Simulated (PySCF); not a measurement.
**[AcH4]-, singlet: data card**

Level of theory: PySCF, PBE0, basis Ac Stuttgart RSC 1997 with ECP60, H def2-TZVP (scalar-relativistic core potentials, no spin–orbit coupling, density fitting).

The structure is a minimum.

```
Point group                                                                   : Td
Bond lengths                                                                  : Ac–H 2.298 Å (×4)
Bond angles                                                                   : H–Ac–H 109.5° (×6)
Zero-point energy                                                             : 39.8 kJ/mol
Heat capacity Cp at 298.15 K                                                  : 67.2 J/(mol K)
Enthalpy at 298.15 K above 0 K                                                : 13.92 kJ/mol
Entropy at 298.15 K and 1 bar                                                 : 257.1 J/(mol K)
Principal polarisabilities                                                    : 89.8, 89.8, 89.8 bohr³
Highest occupied level                                                        : -2.09 eV
Rotational constants                                                          : 1.187, 1.187, 1.187 cm⁻¹
Dipole moment about the centre of mass                                        : 0.00 D
Principal quadrupole moments (Buckingham, traceless) about the centre of mass : 0.00, 0.00, 0.00 D Å
Rotational symmetry number                                                    : 12
Lowest empty level                                                            : 0.74 eV
```

Harmonic modes (masses in u: Ac 227.028, H 1.008):
```csv
symmetry,ω (cm⁻¹),"IR (km/mol, summed over degenerate members)",μ (u)
t2,398,1336,1.02
e,465,0.0,1.01
t2,1103,4146,1.02
a1,1217,0.0,1.01
```

In Td the vibrations span 2t2 + e + a1. The a1, e modes carry no infrared intensity, as symmetry demands.

Charges (e):
| atom | Mulliken | Löwdin | polar tensor | Mayer order to Ac1 |
| --- | --- | --- | --- | --- |
| Ac1 | 0.22 | 0.04 | 1.57 | – |
| H2,3,4,5 | -0.31 | -0.26 | -0.64 | 0.90 |

Mulliken populations on Ac1 (electrons outside its core potential): s 4.71, p 12.48, d 11.41, f 0.17.

Formally Ac is in oxidation state +3, with 0 electrons left for the f, d and s shells; the Mulliken f population is 0.17.

This need not be the most stable arrangement of these atoms. The lowest empty level of this anion is unbound, so it and the gap depend on the basis. The basis has no diffuse functions, which an anion would want. No spin–orbit coupling is included, which matters more the heavier the element.

The final relaxation and frequency run took 28 s on 4 threads of a shared AMD EPYC 7B13 (Zen 3) host, with 111 basis functions and 6 gradients; the process peaked at 1.9 GiB. Launch command: `OMP_NUM_THREADS=4 python axn.py task.json out`.
